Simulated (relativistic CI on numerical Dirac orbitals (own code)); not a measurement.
**Fm31+: computed level list**

Computed by Dirac-Coulomb-Breit CI, orbitals from a KLI potential per configuration, QED by a radiative potential, unscaled Slater integrals (own radial code, finite nucleus).

CI space (outside the closed core [Kr] 4d10 4f14): 5s2 5p6 5d, 5s2 5p6 5f, 5s2 5p5 5d2, 5s2 5p6 5g, 5s2 5p6 6s, 5s 5p6 5d2, 5s2 5p5 5d 5f, 5s2 5p6 6p, 5s2 5p5 5d 5g, 5s 5p6 5d 5f, 5s2 5p6 6d, 5s2 5p5 5d 6s, 5s 5p6 5d 5g, 5s2 5p6 6f, 5s2 5p5 5d 6p, 5s2 5p6 7s, 5s2 5p6 7p, 5s2 5p6 6g, 5s 5p6 5f 6s, 5p6 5d3, 5p5 5d4, 5p5 5d3 5f, 5p6 5d 5f2, 5p6 5f3, 5p5 5d2 5f2, 5p6 5f2 5g, 5p6 5f2 6s, 5p5 5d 5f3, 5s 5p6 5f2, 5s 5p5 5f3. Double excitations out of closed p, d and f shells are left out; levels of such configurations are missing from the list, as are those of other unlisted configurations, and high levels can miss mixing partners. These lack a partner that the ground configuration has and come out too high: 5s2 5p5 5d 5g, 5s2 5p5 5d 6s, 5s2 5p5 5d 6p, 5s2 5p6 6p, 5s2 5p6 6d.

The lowest level is 5s2 5p6 5d 2D_3/2, with 100 % of that term; Hund's rules for 5s2 5p6 5d give 2D with J = 3/2, in agreement.

```csv
No.,Configuration,Term,J,E (eV),%,Lifetime (s),jj configuration (%)
1,5s2 5p6 5d,2D,3/2,0.000,100,,5d3/2 (100)
2,5s2 5p6 5d,2D,5/2,20.075,100,2.19e-05,5d5/2 (100)
3,5s2 5p5 5d2,4D°,3/2,123.713,41,4.26e-10,5p3/2^3 5d3/2^2 (98)
4,5s2 5p5 5d2,4D°,1/2,124.342,84,1.23e-10,5p3/2^3 5d3/2^2 (92)
5,5s2 5p5 5d2,4F°,5/2,126.306,35,1.62e-10,5p3/2^3 5d3/2^2 (96)
6,5s2 5p5 5d2,2G°,7/2,127.488,33,9.10e-09,5p3/2^3 5d3/2^2 (99)
7,5s2 5p5 5d2,2P°,3/2,132.926,29,1.63e-09,5p3/2^3 5d3/2^2 (96)
8,5s2 5p5 5d2,4D°,5/2,141.717,47,4.58e-09,5p3/2^3 5d3/2 5d5/2 (99)
9,5s2 5p5 5d2,4G°,9/2,144.004,70,2.21e-05,5p3/2^3 5d3/2 5d5/2 (99)
10,5s2 5p5 5d2,4F°,7/2,144.400,39,1.37e-10,5p3/2^3 5d3/2 5d5/2 (96)
11,5s2 5p5 5d2,4D°,3/2,145.940,44,7.63e-11,5p3/2^3 5d3/2 5d5/2 (95)
12,5s2 5p5 5d2,4P°,5/2,146.190,37,1.79e-10,5p3/2^3 5d3/2 5d5/2 (98)
13,5s2 5p5 5d2,2H°,11/2,147.043,66,4.70e-03,5p3/2^3 5d3/2 5d5/2 (97)
14,5s2 5p5 5d2,2G°,7/2,147.764,45,1.93e-08,5p3/2^3 5d3/2 5d5/2 (99)
15,5s2 5p5 5d2,2S°,1/2,149.165,32,1.28e-08,5p3/2^3 5d3/2 5d5/2 (99)
16,5s2 5p5 5d2,2F°,7/2,150.905,34,1.24e-09,5p3/2^3 5d3/2 5d5/2 (97)
17,5s2 5p5 5d2,4D°,5/2,151.343,44,1.87e-10,5p3/2^3 5d3/2 5d5/2 (98)
18,5s2 5p5 5d2,4S°,3/2,152.191,33,7.74e-10,5p3/2^3 5d3/2 5d5/2 (97)
19,5s2 5p5 5d2,2G°,9/2,152.894,61,1.92e-04,5p3/2^3 5d3/2 5d5/2 (98)
20,5s2 5p5 5d2,2F°,5/2,158.411,66,2.56e-12,5p3/2^3 5d3/2 5d5/2 (72)
21,5s2 5p5 5d2,2D°,3/2,162.295,41,9.95e-13,5p3/2^3 5d3/2 5d5/2 (94)
22,5s2 5p5 5d2,4G°,11/2,164.072,66,1.37e-05,5p3/2^3 5d5/2^2 (97)
23,5s2 5p5 5d2,2D°,5/2,165.934,53,5.41e-09,5p3/2^3 5d5/2^2 (99)
24,5s2 5p5 5d2,2F°,7/2,166.580,46,3.06e-11,5p3/2^3 5d5/2^2 (89)
25,5s2 5p5 5d2,2P°,1/2,166.957,75,9.23e-13,5p3/2^3 5d3/2 5d5/2 (75)
26,5s2 5p5 5d2,4F°,9/2,167.616,45,9.84e-06,5p3/2^3 5d5/2^2 (98)
27,5s2 5p5 5d2,2P°,1/2,170.800,56,4.31e-12,5p3/2^3 5d5/2^2 (83)
28,5s2 5p5 5d2,2F°,7/2,174.843,41,1.57e-11,5p3/2^3 5d5/2^2 (84)
29,5s2 5p5 5d2,2P°,3/2,177.272,59,2.47e-08,5p3/2^3 5d5/2^2 (99)
30,5s2 5p5 5d2,2P°,3/2,185.221,50,9.05e-13,5p3/2^3 5d5/2^2 (92)
```

Energies count from the lowest computed level; ° marks odd parity; lifetimes are radiative, by E1, M1, E2, M2, E3 decay to levels of this space only. Filled j subshells are mostly left out of the jj labels.

The mean weight of the leading LS term, summed over parents, in these 30 levels is 52 %, and that of the leading jj configuration (from the same eigenvectors) 95 %, so jj coupling describes them better and the LS labels are nominal.

At this charge energies of transitions that change n are usually good to better than 1 %, and those within a shell (Δn = 0) to a few per cent.

LS names give the leading component of a level, which can be under half, so a name can repeat, a term be missing and a line seem to break the LS rules.

Cost: the calculation behind this took 12 s on one thread of Arm Neoverse V2. The host was shared with other jobs.
